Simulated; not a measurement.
Ge(tBu)Cl3 (C₄H₉Cl₃Ge). The state is a singlet with charge 0. Geometry PBE0-D4/def2-SVP.

```xyz
17

C    -0.128    0.117   -0.120
C    -0.584    1.306    0.723
C    -1.306   -0.768   -0.523
C     0.675    0.569   -1.338
Cl    1.792   -2.692   -0.071
Cl    0.059   -1.685    2.761
Cl    2.781    0.156    1.646
Ge    1.067   -0.972    0.998
H    -1.258    1.942    0.126
H    -1.133    0.983    1.621
H     0.266    1.926    1.046
H    -1.866   -1.125    0.354
H    -0.978   -1.645   -1.102
H    -2.001   -0.188   -1.154
H     1.035   -0.286   -1.929
H     1.545    1.178   -1.049
H     0.034    1.185   -1.992
```

(1) Estimate the orbital energies around the gap (eV) with HF/def2-TZVP, PBE-D4/def2-SVP, PBE-D4/def2-TZVP, r2SCAN-D4/def2-TZVP, ωB97M-V/def2-TZVP.

Answers

(1) 
```tsv
orbital	HF/def2-TZVP	PBE-D4/def2-SVP	PBE-D4/def2-TZVP	r2SCAN-D4/def2-TZVP	ωB97M-V/def2-TZVP
HOMO−9	-14.63	-9.21	-9.32	-9.71	-13.22
HOMO−8	-13.74	-8.63	-8.72	-9.11	-12.61
HOMO−7	-13.58	-8.63	-8.72	-9.04	-12.46
HOMO−6	-13.57	-8.57	-8.72	-9.04	-12.46
HOMO−5	-13.17	-8.04	-8.23	-8.63	-12.05
HOMO−4	-13.17	-8.04	-8.23	-8.63	-12.05
HOMO−3	-12.61	-7.61	-7.81	-8.20	-11.53
HOMO−2	-12.61	-7.61	-7.81	-8.20	-11.53
HOMO−1	-12.43	-7.40	-7.61	-7.99	-11.34
HOMO	-11.21	-7.11	-7.23	-7.50	-10.51
LUMO	2.90	-1.82	-2.12	-1.87	0.89
LUMO+1	3.42	0.03	-0.34	-0.07	2.26
LUMO+2	4.19	0.03	-0.34	-0.07	2.50
LUMO+3	4.19	0.61	0.07	0.68	2.50
LUMO+4	5.11	1.33	0.89	1.21	3.76
LUMO+5	5.15	2.11	1.49	2.17	3.84
```

Cost: 5 timed runs behind this (inputs of 17 atoms) took 3.5 to 37 s of wall time each (median 13 s), on 4 threads of Arm Neoverse V1. Among them: PBE-D4/def2-SVP single point, 3.5 s; PBE-D4/def2-TZVP single point, 9 s; r2SCAN-D4/def2-TZVP single point, 14 s; wB97M-V/def2-TZVP single point, 37 s. The times give a sense of scale, and aren't a controlled comparison. The hosts were shared, and the program was a development build.
